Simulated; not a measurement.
All-electron atom: No46+ in [Kr] 4d10 4f10 (the NIST ground configuration).

Calculated with a radial shooting solver on a logarithmic mesh with Libxc functionals: scalar-relativistic Kohn-Sham, SCAN, spin-polarised, spherical densities, finite nucleus; open shells are filled with parallel spins first (spin-orbit coupling, left out, can overturn this in heavy ions); meta-GGA in the generalised Kohn-Sham scheme; Fermi nuclear charge, rms radius 5.9 fm (estimated from 0.836 A^(1/3) + 0.57 fm).

Energy parts (hartree):
| part | energy |
|---|---|
| total | -35273.6723 |
| kinetic | 43860.6877 |
| electron-nucleus | -87270.4301 |
| Hartree | 8630.0326 |
| exchange-correlation | -493.9625 |

Orbitals (lengths in bohr, moments of r in powers of bohr; r(90%) holds 90 % of the orbital's charge):
orbital,occ.,eigenvalue (hartree),<r^4>,r(90%),<1/r>
1s down,1,-5586.716,1.106e-07,0.0218,149.8
1s up,1,-5586.715,1.106e-07,0.0218,149.8
2s up,1,-1146.508,0.00001428,0.0765,35.44
2s down,1,-1146.490,0.00001428,0.0765,35.44
2p up,3,-926.8303,0.00001470,0.0769,27.64
2p down,3,-926.8126,0.00001470,0.0769,27.65
3s up,1,-349.9523,0.0004957,0.185,12.94
3s down,1,-349.7310,0.0004947,0.185,12.95
3p up,3,-290.0258,0.0006447,0.198,10.80
3p down,3,-289.7556,0.0006431,0.198,10.81
3d up,5,-246.3600,0.0005039,0.187,9.870
3d down,5,-246.1218,0.0005021,0.187,9.878
4s up,1,-140.9101,0.008660,0.376,5.815
4s down,1,-140.4627,0.008695,0.376,5.806
4p up,3,-120.6307,0.01211,0.409,5.016
4p down,3,-120.2214,0.01217,0.410,5.006
4d up,5,-103.5442,0.01366,0.424,4.575
4d down,5,-103.1310,0.01376,0.424,4.565
4f up,7,-87.40307,0.01130,0.407,4.272
4f down,3,-86.91560,0.01143,0.408,4.266

The highest occupied level is 4f down at -2365.1 eV. Summed over all electrons, <r^2> = 2.865 bohr^2, which gives a Langevin (diamagnetic) susceptibility term of -2.27 x 10^-6 cm^3/mol. The electron density at the nucleus is 1.632e+07 e/bohr^3 (large components only). Spin moment in Bohr magnetons: 4.

The calculation behind this took 0.21 s on one thread (processor not recorded).
